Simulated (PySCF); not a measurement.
Atoms are numbered as in `[CH3:1][C:2](=[O:3])[O:4][C@@H:5]1[CH2:6][C@:7]12[CH:8]=[CH:9][C:10]([F:11])=[CH:12]2` (H(Xn): hydrogen on atom n). Ha(C6) is cis to O4 on the ring; Hb(C6) is trans to O4 on the ring.

- NMR shieldings at PBE0/pcSseg-1/GIAO
- coordinates at the GFN2-xTB level
- run in PySCF 2.14.0 with density-fitted response routines
- no solvent model, one conformer, non-relativistic, averaged over atoms made equivalent by symmetry, fast rotation or ring inversion

Scale: ¹³C (186.93 ppm), ¹H (31.72 ppm) vs TMS; H2O for ¹⁷O (336.08 ppm); CFCl3 for ¹⁹F (170.95 ppm) (reference shieldings calculated alike).

```
 atoms  nucleus  count  Hirshfeld charge  δ (ppm)
 H(C9)       ¹H      1              0.06     6.58
    C1      ¹³C      1             -0.12     23.2
Ha(C6)       ¹H      1              0.06     2.13
   C12      ¹³C      1             -0.09    117.6
    C6      ¹³C      1             -0.08     20.6
H(C12)       ¹H      1              0.05     5.51
Hb(C6)       ¹H      1              0.06     1.79
 H(C8)       ¹H      1              0.05        ?
    C9      ¹³C      1             -0.07        ?
    C5      ¹³C      1              0.04        ?
    O4      ¹⁷O      1             -0.09        ?
 H(C5)       ¹H      1              0.05        ?
 H(C1)       ¹H      3              0.06     2.08
    O3      ¹⁷O      1             -0.25    453.4
    C7      ¹³C      1             -0.01     43.0
    C8      ¹³C      1             -0.05    143.5
    C2      ¹³C      1              0.22        ?
   F11      ¹⁹F      1             -0.09   -129.4
   C10      ¹³C      1              0.07    173.3
```

Complete the table.

Answers


- C2: 175.4 ppm, ester carbonyl carbon; it is a carbonyl in resonance with an O or N lone pair, the region of acids, esters and amides
- C9: 132.9 ppm, alkene CH; the olefinic region
- C5: 62.3 ppm, three-membered-ring carbon; pulled downfield by the heteroatom
- H(C8): 6.49 ppm, hydrogen on an alkene CH; attached to an sp2 carbon and in the plane of the double bond
- H(C5): 5.60 ppm, hydrogen on a three-membered-ring carbon; its carbon carries O, which withdraws density
- O4: 218.9 ppm, ester alkoxy oxygen

Shifts are as computed. Against solution values, carbons near 30 ppm lie about +3 ppm off and those near 130 ppm about +5 ppm. Of 1211 compounds with measured shifts, 218 miss one by over three times the rms of a fit or turn the order of signals round; such compounds aren't used in these exercises. Unscaled 19F shifts against computed CFCl3 carry errors that often reach 10 to 50 ppm. Unscaled 17O shifts of doubly bonded oxygen tend to come out too high, by tens of ppm or more. Experimental scales use liquid or dissolved standards, which lie at an offset from isolated H2O (liquid H2O: subtract about 36 ppm).

Time and hardware: the PBE0/pcSseg-1 NMR shielding run behind this (21 atoms in its input) took 1.9 min (wall time) on one thread (processor not recorded).
